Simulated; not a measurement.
RuCO tetraethynylporphyrin (C₂₉H₁₂N₄ORu). Total charge 0; singlet. Geometry PBE-D4/def2-SVP.

Cartesian coordinates in Å:
```
C 3.433 -3.231 -3.912
C 2.746 -2.576 -3.136
C 1.946 -1.811 -2.233
C 0.539 -1.903 -2.370
C -0.133 -2.699 -3.371
C -1.479 -2.519 -3.182
C -1.629 -1.615 -2.067
N -0.388 -1.244 -1.588
C -2.874 -1.170 -1.558
C -4.056 -1.670 -2.184
C -5.072 -2.099 -2.721
C -3.037 -0.255 -0.490
C -4.315 0.218 -0.009
C -4.055 1.087 1.019
C -2.619 1.146 1.166
N -2.014 0.327 0.233
C -1.944 1.944 2.121
C -2.744 2.724 3.010
C -3.431 3.394 3.773
C -0.537 2.043 2.251
C 0.135 2.893 3.205
C 1.482 2.716 3.015
C 1.631 1.757 1.945
N 0.390 1.362 1.487
C 2.875 1.307 1.441
C 4.058 1.827 2.050
C 5.074 2.274 2.572
C 3.039 0.396 0.370
C 4.317 -0.023 -0.157
C 4.057 -0.894 -1.183
C 2.621 -1.007 -1.283
N 2.016 -0.208 -0.333
H 4.039 -3.810 -4.596
H 0.378 -3.308 -4.124
H -2.313 -2.949 -3.747
H -5.966 -2.478 -3.195
H -5.282 -0.082 -0.424
H -4.764 1.655 1.631
H -4.037 3.984 4.446
H -0.374 3.547 3.920
H 2.316 3.193 3.540
H 5.969 2.667 3.033
H 5.286 0.323 0.219
H 4.767 -1.418 -1.832
Ru -0.001 -0.074 0.063
C -0.019 -1.424 1.212
O -0.031 -2.317 1.972
```

In the def2 sets Ru takes a core potential, while STO-3G treats all electrons; there is no spin–orbit coupling. Single mean-field runs in def2-SVP, def2-mTZVP are fitted with def2-universal-jkfit. The restricted singlet is unstable towards broken spin symmetry in Hartree–Fock (as tested in another run); at HF/STO-3G, revPBE-D4/def2-SVP, r2SCAN-D4/def2-mTZVP, B97M-V/def2-SVP and others this wasn't settled.

(1) Estimate the orbital energies around the gap (eV) with HF/STO-3G, revPBE-D4/def2-SVP, r2SCAN-D4/def2-mTZVP, B97M-V/def2-SVP, ωB97M-V/def2-SVP.

Results:

(1) 
```tsv
orbital	HF/STO-3G	revPBE-D4/def2-SVP	r2SCAN-D4/def2-mTZVP	B97M-V/def2-SVP	ωB97M-V/def2-SVP
HOMO−9	-8.31	-6.63	-6.97	-6.95	-10.12
HOMO−8	-8.28	-6.60	-6.95	-6.91	-10.02
HOMO−7	-7.83	-6.36	-6.70	-6.65	-9.73
HOMO−6	-7.59	-6.36	-6.70	-6.65	-9.59
HOMO−5	-7.59	-6.32	-6.64	-6.64	-9.59
HOMO−4	-6.23	-5.38	-5.63	-5.65	-9.27
HOMO−3	-5.32	-5.31	-5.63	-5.62	-8.55
HOMO−2	-5.32	-5.31	-5.61	-5.62	-8.55
HOMO−1	-4.68	-5.11	-5.53	-5.56	-7.44
HOMO	-4.38	-5.10	-5.37	-5.31	-7.21
LUMO	2.42	-3.34	-3.48	-3.40	-1.54
LUMO+1	2.42	-3.34	-3.48	-3.40	-1.54
LUMO+2	4.90	-2.31	-2.37	-2.25	0.38
LUMO+3	6.68	-2.21	-2.30	-2.16	0.58
LUMO+4	8.17	-0.60	-0.64	-0.45	2.41
LUMO+5	8.22	-0.51	-0.52	-0.45	2.41
```

Timing: 5 timed runs behind this (inputs of 47 atoms) needed 12 to 18 s of wall time each (median 14 s), on one NVIDIA H100 GPU, with 2 threads of AMD EPYC 7R13. Of these: revPBE-D4/def2-SVP single point, 12 s; r2SCAN-D4/def2-mTZVP single point, 14 s; wB97M-V/def2-SVP single point, 15 s; B97M-V/def2-SVP single point, 18 s. Launch command: `dft run in.yaml --threads 2 --pin off --events-out ev --progress --plain --max-ram 32768MiB --backend cuda --devices 0, --max-vram 18GiB`. Each time covers all that its run computed. The hosts and some GPUs were shared, and the program was a development build.
